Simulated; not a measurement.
All-electron atom: Kr in [Kr].

All-electron calculation, Dirac Kohn-Sham, LDA (Slater exchange, VWN5 correlation), spin-unpolarised, spherical densities, point nucleus. Program: a radial shooting solver on a logarithmic mesh with Libxc functionals.

Energy parts (hartree):
| part | energy |
|---|---|
| total | -2787.07159 |
| kinetic | 2861.15062 |
| electron-nucleus | -6737.73850 |
| Hartree | 1182.64901 |
| exchange-correlation | -93.13271 |

Orbitals (lengths in bohr, moments of r in powers of bohr; <r^-3> diverges for s and p1/2):
orbital  occ.  eigenvalue (hartree)  <r^-3>     <r^2>
1s1/2       2             -519.2867       -  0.002324
2s1/2       2             -68.38711       -   0.03976
2p1/2       2             -61.85705       -   0.03044
2p3/2       4             -59.88266    1426   0.03187
3s1/2       2              -9.66324       -    0.3248
3p1/2       2              -7.35700       -    0.3343
3p3/2       4              -7.06580   212.3    0.3475
3d3/2       4              -3.02988   27.62    0.3786
3d5/2       6              -2.98195   26.66    0.3840
4s1/2       2              -0.85329       -     2.824
4p1/2       2              -0.36140       -     4.305
4p3/2       4              -0.33740   17.44     4.537
5s1/2       0              -0.01525       -     56.66

The highest occupied level is 4p3/2 at -9.181 eV. Summed over all electrons, <r^2> = 39.20 bohr^2, which gives a Langevin (diamagnetic) susceptibility term of -31 x 10^-6 cm^3/mol. The density falls to 0.001 e/bohr^3 at r = 4.04 bohr.

Timing: the calculation behind this took 0.12 s on one thread (processor not recorded).
